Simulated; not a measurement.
Mg, configuration [He] 2s2 2p4 3s2 4f2 (not the ground configuration).

Calculated with a radial shooting solver on a logarithmic mesh with Libxc functionals: Dirac Kohn-Sham, RPBE, spin-unpolarised, spherical densities, point nucleus; open shells are shared between the two j in proportion to 2j + 1.

Energy parts (eV):
| part | energy |
|---|---|
| total | -5314.341 |
| kinetic | 5324.124 |
| electron-nucleus | -12347.348 |
| Hartree | 2111.384 |
| exchange-correlation | -402.501 |

Orbitals (lengths in bohr, moments of r in powers of bohr; <r^-3> diverges for s and p1/2; r(max) is where P^2 peaks):
orbital,occ.,eigenvalue (eV),<1/r>,r(max),<r^-3>,small-component weight
1s1/2,2,-1322.844,11.64,0.08502,-,1.79e-03
2s1/2,2,-126.0559,2.243,0.5288,-,2.64e-04
2p1/2,1.33333,-94.0511,2.141,0.4520,-,2.45e-04
2p3/2,2.66667,-93.6992,2.134,0.4533,30.61,2.44e-04
3s1/2,2,-20.4026,0.6413,1.876,-,4.56e-05
4f5/2,0.857143,-0.6259,0.1086,9.554,0.002202,2.53e-06
4f7/2,1.14286,-0.6259,0.1086,9.554,0.002202,2.53e-06

The highest occupied level is 4f7/2 at -0.626 eV. The density falls to 0.001 e/bohr^3 at r = 3.69 bohr. Summed over all electrons, <r^2> = 264.7 bohr^2, which gives a Langevin (diamagnetic) susceptibility term of -210 x 10^-6 cm^3/mol.

Cost: the run behind this took 0.13 s of wall time on one thread (processor not recorded).
